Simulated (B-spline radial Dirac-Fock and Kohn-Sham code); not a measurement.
Electron momentum distribution of No: Compton profiles

System: the free nobelium atom, configuration [Rn] 5f13 6d1 7s2 (not the ground configuration).

Calculated with a radial finite-basis atomic code, using the impulse approximation on configuration-average Dirac-Fock orbitals. pz is in atomic units of momentum; subshell profiles are per electron, for a selection of subshells; open shells are spread over both j values by their weights.

```
  pz   J total   J 2s1/2   J 3d3/2   J 4p3/2   J 7s1/2
   0     13.42    0.0227    0.0213    0.0683      1.67
 0.1     13.04    0.0227    0.0213    0.0683      1.48
0.14     12.73    0.0227    0.0213    0.0683      1.33
0.21     12.06    0.0227    0.0213    0.0683      1.01
 0.3     11.19    0.0227    0.0213    0.0683     0.617
0.43     10.26    0.0227    0.0213    0.0683     0.243
0.62     9.474    0.0227    0.0213    0.0683    0.0681
0.89     8.647    0.0226    0.0213    0.0682    0.0529
 1.3     7.414    0.0226    0.0213    0.0681    0.0304
 1.9     6.174    0.0225    0.0213    0.0674   0.00573
 2.7     5.107    0.0223    0.0213    0.0650   0.00312
 3.9     3.624    0.0219    0.0213    0.0573   0.00149
 5.6     2.336    0.0212    0.0212    0.0396  0.000361
   8     1.627    0.0197    0.0210    0.0164  0.000244
  12    0.9354    0.0166    0.0195   0.00541  4.62e-05
  17    0.5048    0.0123    0.0153   0.00452  2.92e-05
  24    0.2511   0.00701   0.00856   0.00125  4.99e-06
  35    0.1046   0.00228   0.00253  0.000369  3.48e-06
  50   0.04128  0.000638  0.000444  0.000267    < 1e-6
  72   0.01528  0.000519  4.65e-05  7.60e-05    < 1e-6
 100  0.006318  0.000395  4.72e-06  1.48e-05    < 1e-6
```

J(0) = 13.42. The 7s1/2 subshell gives the largest part, 25 %.

Mean momentum ⟨p⟩ by subshell (a.u.): 1s1/2 138, 2s1/2 48.9, 2p1/2 62.8, 2p3/2 46.7, 3s1/2 23.7, 3p1/2 28.1, 3p3/2 23.3, 3d3/2 28.0, 3d5/2 26.7, 4s1/2 12.7, 4p1/2 14.4, 4p3/2 12.4, 4d3/2 14.1, 4d5/2 13.5, 4f5/2 15.0, 4f7/2 14.7, 5s1/2 6.63, 5p1/2 7.16, 5p3/2 6.22, 5d3/2 6.42, 5d5/2 6.15, 5f5/2 5.22, 5f7/2 5.05, 6s1/2 2.79, 6p1/2 2.83, 6p3/2 2.22, 6d3/2 1.31, 6d5/2 1.21, 7s1/2 0.650.
